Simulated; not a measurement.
Computed with an electronic-structure code on PBE0-D4/def2-TZVP structures; ΔE is electronic, products minus reactants. CBS: MP2 limit from def2 TZ/QZ plus the TZ coupled-cluster correction, frozen cores. This one scheme is used for every species. Functionals use def2-TZVPP. B3LYP here is the variant with VWN-RPA as its local correlation; programs differ in this. For Br outer-core shells are correlated without core-valence functions, which leaves a few kJ/mol of doubt a bond. Scalar relativity is left out up to krypton. One conformer a species, not always the lowest.

Reaction (ligand exchange at the Al–N bond): `C=[N][AlH][SiH3]` + HBr → `[SiH3][AlH][Br]` + `C=N`

`C=[N][AlH][SiH3]`:

Cartesian coordinates in Å:
```
C 0.504 1.500 -1.972
N 0.355 0.447 -1.330
Al 0.127 -1.009 -0.388
Si -0.516 -0.687 1.950
H -0.321 1.980 -2.520
H 1.472 2.021 -2.034
H 0.359 -2.385 -1.135
H -1.820 -1.344 2.253
H 0.489 -1.281 2.879
H -0.648 0.757 2.296
```

HBr:

Cartesian coordinates in Å:
```
Br -0.178 0.327 0.605
H 0.178 -0.327 -0.605
```

`[SiH3][AlH][Br]`:

```xyz
7

Si   -1.040   -0.069    0.380
Al    1.305    0.197   -0.265
Br    1.989   -0.865   -2.144
H    -1.607   -1.343   -0.136
H    -1.839    1.057   -0.183
H    -1.203   -0.039    1.861
H     2.394    1.061    0.486
```

`C=N`:

```xyz
5

C    -0.330    0.164   -0.127
N     0.791   -0.381   -0.310
H    -0.778    0.363    0.854
H    -0.916    0.469   -0.996
H     1.233   -0.615    0.580
```

```json
{"level": "B3LYP", "ΔE (kcal/mol)": "-18.8"}
{"level": "BHLYP", "ΔE (kcal/mol)": "-20.6"}
```

**Question.** What does CCSD(T)/CBS give? (Estimate.)

**Answer.** Computed: -21.4 kcal/mol. The listed levels differ from it by 2.6, 0.8 kcal/mol.

Largest T1 diagnostic among the species: 0.015.

Leaving LDA and LC-ωPBE aside and taking each functional with its dispersion term where it has one, the values, not all of them listed here, spread over 4.9 kcal/mol, from PBE-QIDH to BLYP-D4. LDA lies +2.6 kcal/mol from PBE without D4. In def2-TZVPP, CCSD(T) changes the Hartree–Fock value by +3.1 kcal/mol (the triples alone add +0.4 kcal/mol) and MP2 changes it by +2.8 kcal/mol.

CCSD(T)/CBS has its own doubt, a few kJ/mol and more with outer-core shells, so smaller differences from it don't rank the levels.

Wall-clock times of runs on species here (2 to 10 atoms): BLYP-D4/def2-TZVPP single point (4 runs), 0.44 to 2.2 s each; PBE0-D4/def2-TZVPP single point (4 runs), 0.5 to 2.9 s each; LC-wPBE/def2-TZVPP single point (3 runs), 0.55 to 2.8 s each; PBE0-D4/def2-TZVP relaxation (4 runs), 2.5 s to 3.9 min each; CCSD(T)/def2-TZVPP single point (4 runs), 0.89 to 48 s each; PBE0-D4/def2-TZVP vibrational analysis (4 runs), 3.5 s to 2.1 min each. They ran on 2 threads of various AMD EPYC and Intel Xeon processors (where recorded). Some hosts were shared, so the times are rough. The program was a development build.
